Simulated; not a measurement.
The numbers below are computed, except where a source is named.
Am, configuration [Rn] 5f7 7s1 7p1 (not the ground configuration). Code: a radial shooting solver on a logarithmic mesh with Libxc functionals. Model: scalar-relativistic Kohn-Sham, PBE, spin-unpolarised, spherical densities, finite nucleus; Fermi nuclear charge, rms radius 5.9048 fm.

Unscreened Slater integrals over Kohn-Sham orbitals (hartree).

| integral | value |
|---|---|
| F0(7p,7p) | 0.15111 |
| F2(7p,7p) | 0.081314 |
| F0(7p,5f) | 0.19615 |
| F2(7p,5f) | 0.026804 |
| G2(7p,5f) | 0.0068942 |
| G4(7p,5f) | 0.0059542 |
| F0(7p,7s) | 0.17571 |
| G1(7p,7s) | 0.090330 |
| F0(7p,6p) | 0.19371 |
| F2(7p,6p) | 0.035471 |
| G0(7p,6p) | 0.0055421 |
| G2(7p,6p) | 0.0074709 |
| F0(5f,5f) | 0.68512 |
| F2(5f,5f) | 0.33072 |
| F4(5f,5f) | 0.21295 |
| F6(5f,5f) | 0.15530 |
| F0(5f,7s) | 0.28793 |
| G3(5f,7s) | 0.018647 |
| F0(5f,6p) | 0.57058 |
| F2(5f,6p) | 0.25643 |
| G2(5f,6p) | 0.18098 |
| G4(5f,6p) | 0.13069 |
| F0(7s,7s) | 0.22695 |
| F0(7s,6p) | 0.28164 |
| G1(7s,6p) | 0.026404 |
| F0(6p,6p) | 0.51759 |
| F2(6p,6p) | 0.28201 |

Derived for the open shells (J is the average intra-shell exchange parameter used in DFT+U). 5f: F4/F2 = 0.644, F6/F2 = 0.470, J = (286 F2 + 195 F4 + 250 F6)/6435 = 0.02719 hartree. 7p: J = F2/5 = 0.01626 hartree.

Run time: the calculation behind this took 0.2 s of wall time on one thread (processor not recorded).
